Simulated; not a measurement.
Program: an electronic-structure code. Geometries: PBE0-D4/def2-TZVP. ΔE: electronic, gas phase. CCSD(T)/CBS is the MP2 limit (def2-TZVPP, def2-QZVPP) plus CCSD(T) − MP2 in def2-TZVPP, frozen cores. Functionals use def2-TZVPP. Each species was taken in one conformer, which may not be the lowest.

Reaction (redistribution): `CB(N)B(O)Cl` + `O[SiH2]O` → `CB(N)[SiH2]O` + `OB(O)Cl`

```
  level  ΔE (kJ/mol)
ωB97M-V         -1.7
    PBE        -10.8
```

Q: What does CCSD(T)/CBS give? (Best estimate.)

A: Computed: +2.1 kJ/mol. The listed levels differ from it by -3.8, -12.9 kJ/mol.

Largest T1 diagnostic among the species: 0.013.

CCSD(T)/CBS has its own doubt, a few kJ/mol and more with outer-core shells, so smaller differences from it don't rank the levels.

Wall times of runs on species here: PBE0-D4/def2-TZVP vibrational analysis (3 runs), 27 s to 4 min each. They ran on 2 to 4 threads of Arm Neoverse V1 (where recorded). Some shared hosts; development build.
